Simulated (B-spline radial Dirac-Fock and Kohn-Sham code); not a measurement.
## Lr¹⁰⁺: scattering cross sections and density moments

System: the Lr¹⁰⁺ ion, 1s2 2s2 2p6 3s2 3p6 3d10 4s2 4p6 4d10 4f14 5s2 5p6 5d10 5f7 6s2 6p6.

Method: configuration-average Dirac-Fock orbitals. Computed with a radial finite-basis atomic code.

| Quantity | Value |
| --- | --- |
| Sum of ⟨r⟩ | 38.90 bohr |
| Sum of ⟨r²⟩ | 30.37 bohr² |
| Sum of ⟨1/r⟩ | 969.76 per bohr |
| Langevin diamagnetic susceptibility | -24.1 × 10⁻⁶ cm³/mol |
| Lamb shielding (α²/3)Σ⟨1/r⟩ | 17210 ppm |

Coherent scattering is the Thomson cross section weighted by f₀², without anomalous dispersion; incoherent scattering is Klein-Nishina weighted by S. The Lamb formula is the non-relativistic shielding expression. Electron correlation is left out.

```csv
hν (keV),coherent (b),incoherent (b),incoherent per electron (b)
2,5420,1.599,0.0172
5,4251,6.372,0.0685
8.0478,3202,10.88,0.117
10,2711,13.35,0.144
20,1376,22.67,0.244
50,402.9,33.50,0.360
100,134.5,36.53,0.393
500,7.820,25.91,0.279
```

Incoherent scattering overtakes coherent scattering between 100 and 500 keV.
